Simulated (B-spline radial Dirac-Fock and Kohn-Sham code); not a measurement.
These are calculated numbers from a radial B-spline solver; the model is Dirac-Fock ΔSCF + Breit + QED. Free neutral atoms.

Task: Order these X-ray lines by photon energy, lowest first.
A. Es Lβ3
B. Sr Kβ3
C. Ra Lβ7
D. Hg Lγ3
E. At Lγ5
F. U Lβ7

Result: D (14268.2 eV), C (15187.1 eV), E (15731.3 eV), B (15821.7 eV), F (16839.2 eV), A (21522.9 eV).
